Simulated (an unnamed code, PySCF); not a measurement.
Se(SH)(SMe) (CH4S2Se), SMILES CS[Se]S. Atoms are numbered in the order given.

```xyz
8

Se     0.0244     0.1048     0.8536
S      0.3618     1.9485    -0.3290
H      1.7140     1.9541    -0.2621
S      0.2444    -1.5223    -0.5973
C     -1.3424    -1.4840    -1.4692
H     -2.1813    -1.6548    -0.7813
H     -1.3049    -2.2967    -2.2106
H     -1.4652    -0.5259    -1.9934
```
Charge 0, spin multiplicity 1.

Geometry: PBE0-D3(BJ)/def2-SVP. The structure was generated by enumeration, and PubChem lists no compound with its InChIKey, so it may never have been made. Other conformers were not sampled.

Two levels are set side by side: PBE-D3(BJ)/def2-SVP (unnamed code) and PBE0-D3(BJ)/def2-SVP (unnamed code). Each level has its own optimised geometry; the coordinates shown are those of the second. Frequencies come from the Hessian of PySCF at each geometry. Differences are taken from unrounded values.

| quantity | PBE0-D3(BJ) |
|---|---|
| mean bond length (Å) | 1.553 |
| bond Se1–S2 (Å) | 2.216 |
| bond Se1–S4 (Å) | 2.191 |
| bond S4–C5 (Å) | 1.811 |
| bond S2–H3 (Å) | 1.354 |
| bond C5–H6 (Å) | 1.098 |
| bond C5–H7 (Å) | 1.101 |
| bond C5–H8 (Å) | 1.099 |
| highest harmonic wavenumber (cm⁻¹) | 3191 |
| mean harmonic wavenumber (cm⁻¹) | 1194 |
| zero-point energy (kcal/mol) | 30.73 |

**Question.** What does PBE-D3(BJ) give, and how far is it from PBE0-D3(BJ)? (An estimate is asked for; the answer gives what the named calculation found.)

**Answer.** 
```tsv
quantity	PBE-D3(BJ)	PBE-D3(BJ) minus PBE0-D3(BJ)
mean bond length (Å)	1.568	0.015
bond Se1–S2 (Å)	2.247	0.031
bond Se1–S4 (Å)	2.212	0.021
bond S4–C5 (Å)	1.828	0.017
bond S2–H3 (Å)	1.367	0.013
bond C5–H6 (Å)	1.106	0.008
bond C5–H7 (Å)	1.109	0.008
bond C5–H8 (Å)	1.107	0.008
highest harmonic wavenumber (cm⁻¹)	3098	-92
mean harmonic wavenumber (cm⁻¹)	1149	-45
zero-point energy (kcal/mol)	29.58	-1.16
```

GGA bonds tend to be longer and softer than those of functionals with exact exchange. Differences between two approximate levels are no errors against the true value.
